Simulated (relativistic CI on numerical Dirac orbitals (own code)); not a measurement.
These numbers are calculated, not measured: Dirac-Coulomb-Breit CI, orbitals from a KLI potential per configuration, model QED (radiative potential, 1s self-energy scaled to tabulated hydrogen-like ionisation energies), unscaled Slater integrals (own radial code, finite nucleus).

Configurations in the expansion (outside the closed core [Ne]): 3s2.3p6.3d6, 3s2.3p5.3d7, 3s2.3p4.3d8, 3s.3p6.3d7, 3p6.3d8, 3s.3p5.3d8, 3s2.3p6.3d5.4s, 3s2.3p6.3d5.4p, 3s2.3p4.3d7.4s, 3s2.3p6.3d5.4d, 3s2.3p4.3d7.4p, 3s2.3p5.3d6.4s, 3s2.3p6.3d5.4f, 3s2.3p4.3d7.4d, 3s.3p5.3d7.4s, 3s2.3p5.3d6.4p, 3s2.3p6.3d4.4s2, 3s2.3p5.3d6.4d, 3s.3p6.3d6.4s, 3p6.3d7.4s, 3s2.3p6.3d5.5s, 3p6.3d7.4p, 3p6.3d7.4d, 3s.3p6.3d5.4s2. Levels of other configurations are missing.

At this charge energies of transitions that change n are usually good to better than 1 %, and those within a shell (Δn = 0) to a few per cent.

Outline of the computed level scheme of Fr LXIV. Lowest level of each configuration: 3s2.3p6.3d6 3F_4 at 0.000 eV; 3s2.3p5.3d7 5G°_6 at 545.455 eV.

Some strong electric-dipole decays among the lowest 45 levels: 3s2.3p5.3d7 3D°_3 → 3s2.3p6.3d6 3F_4 (3.7e+12 s⁻¹); 3s2.3p5.3d7 3F°_4 → 3s2.3p6.3d6 3F_4 (3.0e+12 s⁻¹); 3s2.3p5.3d7 3P°_2 → 3s2.3p6.3d6 3P_2 (1.7e+12 s⁻¹); 3s2.3p5.3d7 1P°_1 → 3s2.3p6.3d6 3P_2 (1.3e+12 s⁻¹); 3s2.3p5.3d7 3D°_3 → 3s2.3p6.3d6 3P_2 (9.6e+11 s⁻¹); 3s2.3p5.3d7 3G°_5 → 3s2.3p6.3d6 3F_4 (5.3e+11 s⁻¹); 3s2.3p5.3d7 1P°_1 → 3s2.3p6.3d6 3P_0 (4.8e+11 s⁻¹); 3s2.3p5.3d7 3D°_3 → 3s2.3p6.3d6 3P_2 (3.0e+11 s⁻¹).

LS names give the leading component of a level, which can be under half, so a name can repeat, a term be missing and a line seem to break the LS rules.

The run behind this took 11 s (wall time) on one thread (processor not recorded).
